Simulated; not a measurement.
```yaml
crystal:
  periodic: [false, false, false]
  atoms:
    - {symbol: Rh, position_ang: [0.076774, 0.061299, -1.882880]}
    - {symbol: C, position_ang: [0.015793, 0.030207, 0.226657]}
    - {symbol: C, position_ang: [-1.169701, 0.473542, 0.835819]}
    - {symbol: C, position_ang: [-1.332347, 0.392545, 2.224741]}
    - {symbol: C, position_ang: [-0.307517, -0.118747, 3.025185]}
    - {symbol: C, position_ang: [0.878360, -0.555379, 2.428837]}
    - {symbol: C, position_ang: [1.037609, -0.483907, 1.039670]}
    - {symbol: H, position_ang: [-1.984361, 0.894413, 0.236336]}
    - {symbol: H, position_ang: [-2.265751, 0.739880, 2.678914]}
    - {symbol: H, position_ang: [-0.432366, -0.175051, 4.110524]}
    - {symbol: H, position_ang: [1.687577, -0.959249, 3.045555]}
    - {symbol: H, position_ang: [1.972070, -0.848216, 0.599615]}
    - {symbol: C, position_ang: [-0.459323, 0.070209, -3.789536]}
    - {symbol: O, position_ang: [-0.739235, 0.066025, -4.898471]}
    - {symbol: C, position_ang: [2.035161, 0.038119, -1.983963]}
    - {symbol: O, position_ang: [3.177128, 0.067682, -1.973357]}
    - {symbol: C, position_ang: [-0.109475, 2.098571, -1.673434]}
    - {symbol: O, position_ang: [-0.846322, 2.914349, -1.320156]}
    - {symbol: C, position_ang: [-0.238413, -1.956004, -1.640981]}
    - {symbol: O, position_ang: [-0.995660, -2.750276, -1.289096]}
basis:
  gaussian: {orbitals: def2-TZVP, initial_orbitals: start.molden}
magnetization: {spin_polarized: true, initial_magnetization: 2}
hamiltonian: {xc: {name: wB97X-V}}
scf: {omitted_lower_state_checks: [starts]}
output: {orbitals: {seedname: orbitals}}
```

The file start.molden holds the orbitals of an earlier run on this structure, at another level or in another basis.

```sh
$ dft run in.yaml --threads 4 --pin off --events-out ev --progress --plain --max-ram 9574MiB
```

(1) Does this run fit into the memory that it is given?

Answers

(1) No. It has 504 basis functions, and the program plans for 11 GiB where 9 GiB are given.

Cost: the wB97X-V/def2-TZVP single point behind this (20 atoms in its input) lasted 10 s of wall time on 4 threads of Intel Xeon 6975P-C. The host was shared with other jobs. The program was a development build.
